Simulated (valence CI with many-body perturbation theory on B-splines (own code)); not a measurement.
## E1 transitions of Bh CII

Computed by relativistic CI+MBPT: four valence electrons over a frozen Dirac-Fock core [He], a basis of 11 s, 11 p, 10 d, 8 f, 5 g, 2 h functions for each j, with the one-electron correlation potential Σ1 (screened to all orders), the two-electron term Σ2, the three-electron term Σ3, Breit, model QED; selected single and double excitations, second order for the rest, scaled by the run's own slope (own B-spline code, finite nucleus).

No measured spectrum was set against this ion. As an estimate, large intervals hold to a few tenths of a per cent, small ones and those within an open d or f shell to about a per cent. Among the levels kept, up to 1400 cm⁻¹ of a level comes from second order outside the variational space, and about a tenth of that is noise between levels of different J, which matters for small intervals.

Lines 51 to 100 of 600 in falling wavelength, among levels below 2852.6 Ry, chosen from the strongest by gf and those to the six lowest levels. Wavelengths and rates use the calculated energies. Electric multipoles are in the length gauge, E1 and E2 with the static RPA response of the core. Weak lines are less certain than strong ones. Lines between different terms over intervals too small for the method are left out, as are lines whose strength nearly cancels. The highest levels of a list are the least certain.

Levels are named by their leading jj configuration (3d3/2^4 stands for four electrons in 3d with j = 3/2), which in mixed levels can hold well under half, so a name can repeat and another be missing. Letters in brackets count levels of one name in rising energy.

```csv
λ vac (nm),Upper,Lower,A (s⁻¹),S (a.u.) with core polarisation,S without
4.415,(2s^2 2p1/2 4d5/2) J=2,(2s^2 2p1/2 4p3/2) J=1,3.27e+11,6.94e-02,6.94e-02
4.359,(2s 2p1/2^2 4d5/2) J=2,(2s 2p1/2^2 4p3/2) J=2,3.60e+10,7.36e-03,7.36e-03
3.456,(2s 2p1/2 2p3/2 3p1/2) J=3,(2s^2 2p3/2 3p1/2) J=2,1.36e+10,1.93e-03,1.94e-03
3.277,(2s 2p1/2 2p3/2 3d3/2) J=4,(2s^2 2p3/2 3d3/2) J=3,1.24e+10,1.94e-03,1.94e-03
3.190,(2s 2p1/2 2p3/2 3p3/2) J=3 [b],(2s^2 2p3/2 3p3/2) J=2,8.62e+09,9.67e-04,9.68e-04
3.172,(2s 2p1/2 2p3/2 3s) J=3,(2s^2 2p3/2 3s) J=2,8.94e+09,9.86e-04,9.87e-04
3.166,(2s 2p1/2 2p3/2 3p3/2) J=4,(2s^2 2p3/2 3p3/2) J=3,1.02e+10,1.43e-03,1.44e-03
3.003,(2s 2p1/2 2p3/2^2) J=2 [a],(2s^2 2p3/2^2) J=2,5.19e+09,3.47e-04,3.48e-04
2.871,(2p1/2^2 2p3/2 3p1/2) J=2,(2s 2p1/2 2p3/2 3p1/2) J=1 [c],1.58e+10,9.20e-04,9.21e-04
2.738,(2s 2p1/2 2p3/2^2) J=3,(2s^2 2p3/2^2) J=2,2.24e+10,1.59e-03,1.59e-03
2.485,(2p1/2 2p3/2^3) J=2,(2s 2p3/2^3) J=1,2.81e+10,1.06e-03,1.06e-03
2.478,(2s 2p1/2^2 3d3/2) J=2,(2s^2 2p1/2 3d3/2) J=1,2.79e+10,1.05e-03,1.05e-03
2.468,(2s 2p1/2 2p3/2 3p1/2) J=2 [c],(2s^2 2p3/2 3p1/2) J=2,2.97e+10,1.10e-03,1.10e-03
2.445,(2s 2p1/2^2 4d3/2) J=2,(2s^2 2p1/2 4d3/2) J=1,3.87e+10,1.40e-03,1.40e-03
2.431,(2s 2p1/2^2 3d5/2) J=3,(2s^2 2p1/2 3d5/2) J=2,6.35e+10,3.15e-03,3.16e-03
2.430,(2s 2p1/2^2 3d5/2) J=3,(2s^2 2p1/2 3d5/2) J=3,2.51e+10,1.24e-03,1.25e-03
2.429,(2s 2p1/2^2 4f5/2) J=3,(2s^2 2p1/2 4f5/2) J=2,2.68e+10,1.33e-03,1.33e-03
2.427,(2s 2p1/2^2 4f7/2) J=4,(2s^2 2p1/2 4f7/2) J=3,3.16e+10,2.01e-03,2.01e-03
2.426,(2s 2p1/2^2 4f7/2) J=4,(2s^2 2p1/2 4f7/2) J=4,2.36e+10,1.50e-03,1.50e-03
2.424,(2s 2p1/2^2 4d5/2) J=3,(2s^2 2p1/2 4d5/2) J=3,2.55e+10,1.25e-03,1.25e-03
2.423,(2s 2p1/2^2 4f5/2) J=3,(2s^2 2p1/2 4f5/2) J=3,2.51e+10,1.23e-03,1.23e-03
2.421,(2s 2p1/2^2 4d5/2) J=3,(2s^2 2p1/2 4d5/2) J=2,1.83e+10,8.96e-04,8.97e-04
2.413,(2s 2p1/2^2 4f7/2) J=3,(2s^2 2p1/2 4f7/2) J=4,4.48e+10,2.18e-03,2.18e-03
2.412,(2s 2p1/2^2 4f5/2) J=2,(2s^2 2p1/2 4f5/2) J=3,4.57e+10,1.58e-03,1.58e-03
2.404,(2s 2p1/2^2 4p3/2) J=2,(2s^2 2p1/2 4p3/2) J=2,3.33e+10,1.14e-03,1.14e-03
2.396,(2s 2p1/2^2 4p3/2) J=2,(2s^2 2p1/2 4p3/2) J=1,6.29e+10,2.13e-03,2.14e-03
2.395,(2s 2p1/2^2 4d3/2) J=1,(2s^2 2p1/2 4d3/2) J=2,5.53e+10,1.12e-03,1.13e-03
2.391,(2s 2p1/2^2 3s) J=1,(2s^2 2p1/2 3s) J=1,3.66e+10,7.42e-04,7.43e-04
2.391,(2s 2p1/2^2 4d3/2) J=2,(2s^2 2p1/2 4d3/2) J=2,3.05e+10,1.03e-03,1.03e-03
2.383,(2s 2p1/2^2 4p3/2) J=1,(2s^2 2p1/2 4p3/2) J=2,4.96e+10,9.94e-04,9.95e-04
2.382,(2s 2p1/2^2 4d5/2) J=2,(2s^2 2p1/2 4d5/2) J=3,5.32e+10,1.77e-03,1.77e-03
2.376,(2s 2p1/2^2 3p3/2) J=2,(2s^2 2p1/2 3p3/2) J=2,2.19e+10,7.24e-04,7.26e-04
2.374,(2p1/2^2 2p3/2 3s) J=2,(2s 2p1/2 2p3/2 3s) J=2 [c],2.94e+10,9.70e-04,9.72e-04
2.358,(2s 2p1/2^2 3d3/2) J=1,(2s^2 2p1/2 3d3/2) J=2,5.54e+10,1.07e-03,1.08e-03
2.348,(2s 2p1/2^2 3d3/2) J=2,(2s^2 2p1/2 3d3/2) J=2,3.03e+10,9.68e-04,9.70e-04
2.322,(2s 2p1/2^2 3d5/2) J=2,(2s^2 2p1/2 3d5/2) J=3,5.60e+10,1.73e-03,1.73e-03
2.307,(2s 2p1/2^2 3p3/2) J=1,(2s^2 2p1/2 3p3/2) J=2,5.59e+10,1.02e-03,1.02e-03
2.303,(2s 2p1/2^2 2p3/2) J=2,(2s^2 2p1/2 2p3/2) J=2,3.34e+10,1.01e-03,1.01e-03
2.295,(2s 2p1/2^2 3p1/2) J=1,(2s^2 2p1/2 3p1/2) J=1,4.14e+10,7.41e-04,7.42e-04
2.284,(2p1/2^2 2p3/2 3p1/2) J=2,(2s 2p1/2 2p3/2 3p1/2) J=2 [c],4.39e+10,1.29e-03,1.29e-03
2.278,(2p1/2^2 2p3/2 3p1/2) J=1,(2s 2p1/2 2p3/2 3p1/2) J=1 [b],4.27e+10,7.48e-04,7.48e-04
2.256,(2s 2p1/2^2 2p3/2) J=2,(2s^2 2p1/2 2p3/2) J=1,3.68e+10,1.04e-03,1.04e-03
2.247,(2s 2p1/2 2p3/2 3p3/2) J=2 [c],(2s^2 2p3/2 3p3/2) J=3,3.19e+10,8.93e-04,8.94e-04
2.135,(2p1/2^2 2p3/2^2) J=2,(2s 2p1/2 2p3/2^2) J=1 [a],4.05e+10,9.73e-04,9.75e-04
2.129,(2p1/2^2 2p3/2^2) J=2,(2s 2p1/2 2p3/2^2) J=2 [b],4.70e+10,1.12e-03,1.12e-03
2.109,(2p1/2^2 2p3/2 3p1/2) J=1,(2s 2p1/2 2p3/2 3p1/2) J=2 [b],8.99e+10,1.25e-03,1.25e-03
1.972,(2s 2p1/2 2p3/2^2) J=2 [b],(2s^2 2p3/2^2) J=2,4.06e+10,7.70e-04,7.71e-04
1.968,(2s 2p1/2 2p3/2^2) J=1 [a],(2s^2 2p3/2^2) J=2,5.68e+10,6.40e-04,6.41e-04
1.948,(2s 2p1/2 2p3/2^2) J=1 [b],(2s^2 2p3/2^2) J=2,2.10e+09,2.29e-05,2.30e-05
1.935,(2p1/2 2p3/2^3) J=1,(2s 2p3/2^3) J=2,9.75e+10,1.04e-03,1.05e-03
```

Run time: the run behind this needed 98 s (wall time) on one thread of Arm Neoverse V1. The host was shared, so the time is rough.
